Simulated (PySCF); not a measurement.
Members of one series of related molecules.

All values: PBE0/pcSseg-1 (PySCF) at GFN2-xTB geometries, gas phase, one conformer each.

Question: Rank by HOMO energy, lowest first.
A. `C1=C([C@H]([SiH2][SiH2]C1)F)[SiH2]C`
B. `C[SiH2]C1=CC[SiH2][Si@H]1F`
C. `C[SiH2]C1=CCC[C@H]1F`
D. `C=C[Si@@H]1CC=C([SiH2]C)[C@@H]1F`
E. `C[SiH2]C1=CC[SiH2][C@H]1[SiH2]F`

Answer: B (-7.69 eV), C (-7.47 eV), D (-7.31 eV), E (-7.10 eV), A (-6.92 eV).

Question: Rank by dipole moment, lowest first.
A. `[CH3:1][SiH2:2][C:3]1=[CH:4][CH2:5][SiH2:6][SiH2:7][C@@H:8]1[F:9]` with C1–Si2–C3–C4 -1°, C3–C4–C5–Si6 63°, C4–C5–Si6–Si7 -49°, C5–Si6–Si7–C8 1°, Si6–Si7–C8–F9 172°
B. `[CH3:1][O:2][CH2:3][SiH2:4][C:5]1=[CH:6][CH2:7][SiH2:8][C@@H:9]1[F:10]` with C1–O2–C3–Si4 178°, O2–C3–Si4–C5 -178°, C3–Si4–C5–C6 -8°
C. `[CH3:1][SiH2:2][C:3]1=[CH:4][CH2:5][CH2:6][C@H:7]1[F:8]` with C1–Si2–C3–C4 -108°, C3–C4–C5–C6 -11°, C4–C5–C6–C7 17°, C5–C6–C7–F8 -139°, Si2–C3–C7–C6 -169°
D. `[CH3:1][O:2][C@@H:3]1[CH:4]=[C:5]([SiH2:6][CH3:7])[C@@H:8]([F:9])[SiH2:10]1` with C1–O2–C3–C4 -64°, C4–C5–Si6–C7 -137°, O2–C3–C4–C5 -92°, C4–C5–C8–F9 -141°, C5–C8–Si10–C3 23°, O2–C3–Si10–C8 95°

Answer: C (1.82 D), D (2.07 D), A (2.43 D), B (3.58 D).

Question: Rank by LUMO energy, highest first.
A. `C[SiH2]C1=CC[SiH2][C@@H]1F`
B. `F[C@@H]1[SiH2]CC=C1[SiH2][SiH3]`
C. `CO[C@@H]1C=C([SiH2]C)[C@@H](F)[SiH2]1`
D. `F[Si@@H]1[SiH2]CC=C1[SiH2]C`
E. `CCC1=CC[SiH2][C@@H]1F`

Answer: E (0.18 eV), A (-0.30 eV), B (-0.44 eV), C (-0.67 eV), D (-0.99 eV).

All values together:

| SMILES | change | formula | μ (D) | HOMO (eV) | LUMO (eV) | lowest IAO charge (e) | highest IAO charge (e) | lowest Hirshfeld charge (e) | highest Hirshfeld charge (e) |
| --- | --- | --- | --- | --- | --- | --- | --- | --- | --- |
| C[SiH2]C1=CC[SiH2][C@@H]1F | parent | C5H11FSi2 | 1.98 | -7.44 | -0.30 | -0.716 (C) | +0.763 (Si) | -0.214 (C) | +0.348 (Si) |
| C[SiH2]C1=CC[SiH2][Si@H]1F | C replaced by Si | C4H11FSi3 | 2.01 | -7.69 | -0.99 | -0.718 (C) | +0.917 (Si) | -0.213 (C) | +0.338 (Si) |
| C#C[C@@]1(F)[SiH2]CC=C1[SiH2]C | H on C replaced by ethynyl | C7H11FSi2 | 2.47 | -7.36 | -0.55 | -0.715 (C) | +0.771 (Si) | -0.215 (C) | +0.355 (Si) |
| C[SiH2]C1=CC[SiH2][SiH2][C@@H]1F | SiH2 inserted into a Si-C bond | C5H13FSi3 | 2.43 | -6.92 | -0.30 | -0.721 (C) | +0.772 (Si) | -0.213 (C) | +0.322 (Si) |
| COC[SiH2]C1=CC[SiH2][C@@H]1F | H on C replaced by OCH3 | C6H13FOSi2 | 3.58 | -7.36 | -0.32 | -0.554 (C) | +0.776 (Si) | -0.161 (C) | +0.349 (Si) |
| F[C@@H]1[SiH2]CC=C1[SiH2][SiH3] | C replaced by Si | C4H11FSi3 | 2.53 | -7.45 | -0.44 | -0.554 (C) | +0.744 (Si) | -0.160 (C) | +0.350 (Si) |
| C=C[Si@@H]1CC=C([SiH2]C)[C@@H]1F | H on Si replaced by vinyl | C7H13FSi2 | 2.34 | -7.31 | -0.51 | -0.717 (C) | +0.885 (Si) | -0.213 (C) | +0.366 (Si) |
| CO[C@@H]1C=C([SiH2]C)[C@@H](F)[SiH2]1 | H on C replaced by OCH3 | C6H13FOSi2 | 2.07 | -7.30 | -0.67 | -0.718 (C) | +0.766 (Si) | -0.212 (C) | +0.341 (Si) |
| CCC1=CC[SiH2][C@@H]1F | Si replaced by C | C6H11FSi | 1.95 | -7.20 | 0.18 | -0.549 (C) | +0.745 (Si) | -0.163 (C) | +0.347 (Si) |
| C[SiH2]C1=CCC[C@H]1F | Si replaced by C | C6H11FSi | 1.82 | -7.47 | -0.24 | -0.716 (C) | +0.763 (Si) | -0.213 (C) | +0.337 (Si) |
| C[SiH2]C1=C(Cl)C[SiH2][C@H]1F | H on C replaced by Cl | C5H10ClFSi2 | 2.06 | -7.44 | -0.64 | -0.719 (C) | +0.758 (Si) | -0.214 (C) | +0.357 (Si) |
| C[SiH2]C1=CC[SiH2][C@H]1[SiH2]F | SiH2 inserted into a C-F bond | C5H13FSi3 | 2.47 | -7.10 | -0.37 | -0.714 (C) | +1.084 (Si) | -0.213 (F) | +0.411 (Si) |

Conformers: `[CH3:1][SiH2:2][C:3]1=[CH:4][CH2:5][SiH2:6][C@@H:7]1[F:8]` with C1–Si2–C3–C4 105°, C3–C4–C5–Si6 6°, C4–C5–Si6–C7 -8°, C5–Si6–C7–F8 129°, Si2–C3–C7–Si6 172°; `[CH3:1][SiH2:2][C:3]1=[CH:4][CH2:5][SiH2:6][Si@H:7]1[F:8]` with C1–Si2–C3–C4 -119°, C3–C4–C5–Si6 -8°, C4–C5–Si6–Si7 9°, C5–Si6–Si7–F8 -121°, Si2–C3–Si7–Si6 -174°; `[CH:1]#[C:2][C@@:3]1([F:4])[SiH2:5][CH2:6][CH:7]=[C:8]1[SiH2:9][CH3:10]` with C7–C8–Si9–C10 136°, C2–C3–Si5–C6 101°, C3–Si5–C6–C7 17°, Si5–C6–C7–C8 -12°, C2–C3–C8–C7 -104°; `[CH3:1][SiH2:2][C:3]1=[CH:4][CH2:5][SiH2:6][SiH2:7][C@@H:8]1[F:9]` with C1–Si2–C3–C4 -1°, C3–C4–C5–Si6 63°, C4–C5–Si6–Si7 -49°, C5–Si6–Si7–C8 1°, Si6–Si7–C8–F9 172°; `[CH3:1][O:2][CH2:3][SiH2:4][C:5]1=[CH:6][CH2:7][SiH2:8][C@@H:9]1[F:10]` with C1–O2–C3–Si4 178°, O2–C3–Si4–C5 -178°, C3–Si4–C5–C6 -8°; `[F:1][C@@H:2]1[SiH2:3][CH2:4][CH:5]=[C:6]1[SiH2:7][SiH3:8]` with C5–C6–Si7–Si8 -107°, F1–C2–Si3–C4 -131°, C2–Si3–C4–C5 10°, Si3–C4–C5–C6 -7°, F1–C2–C6–C5 130°; `[CH2:1]=[CH:2][Si@@H:3]1[CH2:4][CH:5]=[C:6]([SiH2:7][CH3:8])[C@@H:9]1[F:10]` with C1–C2–Si3–C4 -126°, C5–C6–Si7–C8 3°, C2–Si3–C4–C5 -104°, Si3–C4–C5–C6 -7°, C5–C6–C9–F10 131°, C2–Si3–C9–C6 106°; `[CH3:1][O:2][C@@H:3]1[CH:4]=[C:5]([SiH2:6][CH3:7])[C@@H:8]([F:9])[SiH2:10]1` with C1–O2–C3–C4 -64°, C4–C5–Si6–C7 -137°, O2–C3–C4–C5 -92°, C4–C5–C8–F9 -141°, C5–C8–Si10–C3 23°, O2–C3–Si10–C8 95°; `[CH3:1][CH2:2][C:3]1=[CH:4][CH2:5][SiH2:6][C@@H:7]1[F:8]` with C1–C2–C3–C4 -105°; `[CH3:1][SiH2:2][C:3]1=[CH:4][CH2:5][CH2:6][C@H:7]1[F:8]` with C1–Si2–C3–C4 -108°, C3–C4–C5–C6 -11°, C4–C5–C6–C7 17°, C5–C6–C7–F8 -139°, Si2–C3–C7–C6 -169°; `[CH3:1][SiH2:2][C:3]1=[C:4]([Cl:5])[CH2:6][SiH2:7][C@H:8]1[F:9]` with C1–Si2–C3–C4 170°; `[CH3:1][SiH2:2][C:3]1=[CH:4][CH2:5][SiH2:6][C@H:7]1[SiH2:8][F:9]` with C1–Si2–C3–C4 6°, Si6–C7–Si8–F9 -55°, C3–C4–C5–Si6 11°, C4–C5–Si6–C7 -15°, C5–Si6–C7–Si8 -106°, Si2–C3–C7–Si6 167°.

Question: Give the shifts from the parent, `C[SiH2]C1=CC[SiH2][C@@H]1F`.

Answer: 
```tsv
SMILES	change in μ (D)	change in HOMO (eV)	change in LUMO (eV)
C[SiH2]C1=CC[SiH2][Si@H]1F	+0.03	-0.25	-0.69
C#C[C@@]1(F)[SiH2]CC=C1[SiH2]C	+0.49	+0.08	-0.25
C[SiH2]C1=CC[SiH2][SiH2][C@@H]1F	+0.45	+0.52	0.00
COC[SiH2]C1=CC[SiH2][C@@H]1F	+1.60	+0.08	-0.02
F[C@@H]1[SiH2]CC=C1[SiH2][SiH3]	+0.55	-0.01	-0.14
C=C[Si@@H]1CC=C([SiH2]C)[C@@H]1F	+0.36	+0.13	-0.21
CO[C@@H]1C=C([SiH2]C)[C@@H](F)[SiH2]1	+0.09	+0.14	-0.37
CCC1=CC[SiH2][C@@H]1F	-0.03	+0.24	+0.48
C[SiH2]C1=CCC[C@H]1F	-0.16	-0.03	+0.06
C[SiH2]C1=C(Cl)C[SiH2][C@H]1F	+0.08	0.00	-0.34
C[SiH2]C1=CC[SiH2][C@H]1[SiH2]F	+0.49	+0.34	-0.07
```

Timing: 12 timed runs behind this (PBE0/pcSseg-1 NMR shielding; inputs of 19 to 23 atoms) took 40 s to 2.5 min of wall time each (median 96 s), on one thread of various Arm Neoverse and Intel Xeon processors. The hosts were shared with other jobs.
